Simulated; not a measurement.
Geometry (Å), basis def2-TZVPD:
```xyz
2

Pt     0.00000     0.00000    -0.16157
O      0.00000     0.00000     1.57532
```

Output of a run of the program:

```
Functional definition: PBE0
integrals: 0.02 GiB planned
596 factors; their error is unknown
mean field: 0.25 GiB planned
mean field evaluation 1: about -5267.4229 eV, gradient 6.1e1 eV
mean field evaluation 2: about -5114.3978 eV, gradient 1.6e2 eV
mean field evaluation 4: about -5279.4857 eV, gradient 1.9e1 eV
mean field evaluation 8: about -5280.6562 eV, gradient 9.4e-2 eV
mean field evaluation 16: about -5280.7054 eV, gradient 4.4e-4 eV
mean field -5280.70543970 eV, -194.0623455183 hartree, gradient 3.3e-5 eV, S^2 3.762044; 1 other end points of the search recorded, 0 dependent functions left out
reference -5280.70546801 eV, -194.0623465588 hartree; 14, 11 occupied and 69, 72 virtual orbitals, 596 factors
Total energy: -5280.70546801 eV, -194.0623465588 hartree
```

Question: Write an input that produces this run.

Answer: Several could match; the one computed here: 
Input:
```yaml
crystal:
  periodic: [false, false, false]
  atoms:
    - {symbol: Pt, position_ang: [-0.00000000, -0.00000000, -0.16157079]}
    - {symbol: O, position_ang: [0.00000000, 0.00000000, 1.57531520]}
basis:
  gaussian:
    orbitals: def2-TZVPD
hamiltonian:
  xc: {name: PBE0}
total_charge: 1
magnetization: {spin_polarized: true, initial_magnetization: 3}
```

This state (charge 1, quartet) is run at the relaxed geometry of the species with charge 0 and multiplicity 3.
